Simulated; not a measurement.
Be3+, configuration 1s1. All-electron calculation, scalar-relativistic Kohn-Sham, XLYP, spin-polarised, spherical densities, finite nucleus; open shells are filled with parallel spins first; Fermi nuclear charge, rms radius 2.519 fm. Program: a radial shooting solver on a logarithmic mesh with Libxc functionals.

Radial electron density D(r) = 4 pi r^2 rho(r):

r (bohr),D(r) (e/bohr)
0.01575,0.05686
0.01706,0.06602
0.01833,0.07546
0.01986,0.08746
0.02134,0.09979
0.02312,0.1154
0.02484,0.1314
0.02691,0.1517
0.02892,0.1723
0.03133,0.1983
0.03367,0.2247
0.03618,0.2543
0.0392,0.2912
0.04212,0.3284
0.04563,0.3745
0.04904,0.4207
0.05312,0.4776
0.05709,0.5341
0.06185,0.6031
0.06646,0.6709
0.072,0.7527
0.07737,0.8322
0.08382,0.9268
0.09007,1.017
0.0968,1.113
0.1049,1.223
0.1127,1.326
0.1221,1.442
0.1312,1.547
0.1421,1.661
0.1527,1.761
0.1654,1.864
0.1778,1.949
0.1926,2.029
0.207,2.087
0.2224,2.128
0.241,2.151
0.259,2.149
0.2805,2.120
0.3015,2.070
0.3266,1.986
0.3509,1.887
0.3802,1.753
0.4086,1.613
0.4426,1.443
0.4756,1.281
0.5152,1.097
0.5537,0.9335
0.595,0.7768
0.6446,0.6158
0.6927,0.4864
0.7504,0.3622
0.8064,0.2693
0.8736,0.1866
0.9388,0.1294
1.017,0.08251
1.093,0.05276
1.184,0.03049
1.272,0.01770
1.378,0.009109
1.481,0.004727

D(r) has 1 maximum, at r = 0.249 bohr.

The calculation behind this needed 0.12 s on one thread of Arm Neoverse N1. The host was shared with other jobs, which can slow a run.
